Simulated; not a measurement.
Species: Th13+. Configuration: [Xe] 4f14 5d9. All-electron calculation, non-relativistic Kohn-Sham, TPSS, spin-polarised, spherical densities, point nucleus; open shells are filled with parallel spins first (spin-orbit coupling, left out, can overturn this in heavy ions); meta-GGA in the generalised Kohn-Sham scheme; relativity is left out, which matters for an element this heavy. Program: a radial shooting solver on a logarithmic mesh with Libxc functionals.

Normalised radial functions P(r) = r R(r), r in bohr:

r	4f down	5d down
0.0005558	0.0000	0.0000
0.0008358	0.0000	0.0000
0.001247	0.0000	0.0000
0.001875	0.0000	0.0001
0.00282	0.0000	0.0002
0.00424	0.0000	0.0007
0.006326	0.0000	0.0022
0.009513	0.0002	0.0067
0.01431	0.0010	0.0198
0.02134	0.0044	0.0533
0.03209	0.0180	0.1321
0.04826	0.0666	0.2783
0.07258	0.2138	0.4515
0.1083	0.5556	0.4509
0.1628	1.1383	0.0097
0.2448	1.6711	-0.6229
0.3653	1.6257	-0.4777
0.5493	0.9535	0.6248
0.826	0.2940	1.2595
1.242	0.0377	0.7352
1.853	0.0014	0.1517
2.787	0.0000	0.0071

4f down: eigenvalue -556.32 eV, 0 radial nodes, <r> = 0.362 bohr, 90 % of the charge inside 0.561 bohr. 5d down: eigenvalue -280.13 eV, 2 radial nodes at r = 0.164, 0.445 bohr, <r> = 0.883 bohr, 90 % of the charge inside 1.27 bohr.

Cost: the run behind this took 0.22 s of wall time on one thread (processor not recorded).
